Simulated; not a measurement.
Spin states of Al2 ([Al][Al]). Each multiplicity (1, 3, 5) was relaxed separately from this start (or a copy with other small noise):

```xyz
2

Al     1.2522     0.0026     0.0150
Al    -1.2522    -0.0026    -0.0150
```

Charge 0. Energies are electronic, without zero-point terms. Only these multiplicities were tried. The multiplicity alone is fixed; the spatial state is the one that the search reached.

Results with B3LYP (VWN5)/def2-TZVP (unrestricted):

```tsv
state	ΔE (kcal/mol)	<S²>	point group	bonding	Hessian
broken-symmetry M_S = 0 state	1.6	1.01	D∞h	same bonds	minimum
triplet	0.0	2.01	D∞h	same bonds	minimum
quintet	44.5	6.00	D∞h	same bonds	minimum
```

- broken-symmetry M_S = 0 state: Bonds (Å): Al1–Al2 2.801.
- triplet: Bond lengths (Å): Al1–Al2 2.756.
- quintet: Distances (Å): Al1–Al2 2.367.

broken-symmetry M_S = 0 state: With <S²> = 1.01, this M_S = 0 solution mixes singlet and triplet and is not a pure singlet.
